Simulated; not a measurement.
Trend from Mn2+ to Bh2+: ionisation energy by Delta-SCF between NIST ground configurations, and size. Method: scalar-relativistic Kohn-Sham, PBE, spin-polarised, spherical densities, finite nucleus; open shells are filled with parallel spins first (spin-orbit coupling, left out, can overturn this in heavy ions); Fermi nuclear charge, rms radius of each element as measured or else 0.836 A^(1/3) + 0.57 fm; computed with a radial shooting solver on a logarithmic mesh with Libxc functionals.

| species | configuration | configuration of the ion | IE (eV) | NIST (eV) | kind | outermost | <r> outermost (bohr) |
|---|---|---|---|---|---|---|---|
| Mn2+ | [Ar] 3d5 | [Ar] 3d4 | 34.136 | 33.67 | exp. | 3d | 1.13 |
| Tc2+ | [Kr] 4d5 | [Kr] 4d4 | 30.027 | 29.550 | semi-emp. | 4d | 1.60 |
| Re2+ | [Xe] 4f14 5d5 | [Xe] 4f14 5d4 | 28.400 | 27 | theory | 5d | 1.77 |
| Bh2+ | [Rn] 5f14 6d4 7s1 | [Rn] 5f14 6d4 | 27.952 | 26.7 | semi-emp. | 7s | 2.54 |

Reference values: NIST Atomic Spectra Database (exp. = measured, semi-emp. = semi-empirical, theory = theoretical value adopted there). Open shells are spherical and high-spin; term and fine-structure splittings are not resolved. Spin-orbit splitting is averaged out at the scalar-relativistic level.

Cost: 8 timed runs behind this took 0.13 to 0.39 s of wall time each (median 0.24 s), on one thread (processor not recorded).
